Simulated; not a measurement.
Consider the cleavage of the B–Zn bond: `[BH2][Zn][CH2]C` + `F[SiH2][SeH]` → `B[Se][SiH2]F` + `C[CH2][ZnH]`.

Calculated with an electronic-structure code (gas phase, PBE0-D4/def2-TZVP geometries, no zero-point term in ΔE). CCSD(T)/CBS is the MP2 limit (def2-TZVPP, def2-QZVPP) plus CCSD(T) − MP2 in def2-TZVPP, frozen cores. DFT in def2-TZVPP. For Se outer-core shells are correlated without core-valence functions, which leaves a few kJ/mol of doubt a bond. Scalar relativity is left out up to krypton. One conformer a species, not always the lowest.

```tsv
level	ΔE (kcal/mol)
PBE0-D4	-27.4
ωB97M-V	-26.4
B2PLYP	-26.9
r2SCAN	-27.7
HF/def2-TZVPP	-25.3
MP2/def2-TZVPP	-28.7
CCSD(T)/def2-TZVPP	-27.1
HF/def2-QZVPP	-25.1
```

(1) What does CCSD(T)/CBS give? (An estimate is asked.)

Largest T1 diagnostic among the species: 0.013.

Results:

(1) The program gave: -26.7 kcal/mol. The listed levels differ from it by -0.7, 0.3, -0.2, -1.0, 1.4, -2.0, -0.4, 1.6 kcal/mol.

In def2-TZVPP, CCSD(T) changes the Hartree–Fock value by −1.8 kcal/mol (the triples alone add −0.8 kcal/mol) and MP2 by −3.4 kcal/mol. The D4 term adds −1.3 kcal/mol with B3LYP and −0.7 kcal/mol with PBE0; it sums over pairs of atoms, weighted by their polarisabilities, and B3LYP, whose exchange is more repulsive, gets the larger term.

B3LYP here is the variant with VWN-RPA as its local correlation; programs differ in this.

Wall-clock times of runs on species here (6 to 11 atoms): PBE0-D4/def2-TZVPP single point (4 runs), 1.2 to 4.2 s each; PBE0-D4/def2-TZVP vibrational analysis (2 runs), 71 to 82 s each. They ran on 2 to 4 threads of Arm Neoverse V2 or Intel Xeon Platinum 8581C (where recorded). Some hosts were shared, so the times are rough. The program was a development build.
